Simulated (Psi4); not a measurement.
A dimer, ClF ··· Br- (SMILES FCl and [Br-]) (charge -1), singlet; the first 2 atoms form monomer A.

```
3

F      0.8205     0.0000     0.0000
Cl    -0.8205     0.0000     0.0000
Br    -3.3905     0.0000     0.0015
```

### Question
What interaction energy does SAPT0/jun-cc-pVDZ, frozen core (Psi4) give, and which attractive term is the largest?

### Answer
Total -15.51 kcal/mol: electrostatics -43.88, exchange 65.30, induction -30.83, dispersion -6.10. The most attractive term is electrostatics.
